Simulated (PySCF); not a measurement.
Ga, doublet (a state made from the parent by changing its charge; the spin is typed, not shown lowest).

PySCF was given this input:
```python
from pyscf import gto, scf

mol = gto.M(
    atom='''
Ga    0.000000    0.000000    0.000000
''',
    basis='cc-pvtz',
    charge=0,
    spin=1,
    verbose=3,
)

mf = scf.UHF(mol)
mf.kernel()
```

Problem. What does this run give for the total energy, number of basis functions, dipole moment, HOMO energy?

Solution. 
```
Quantity                            Result
-------------------------  ---------------
total energy               -1923.261888 Ha
number of basis functions               43
dipole moment                       0.00 D
HOMO energy                       -5.85 eV
```

These values belong to the state on which the SCF converged, which isn't shown to be the lowest.
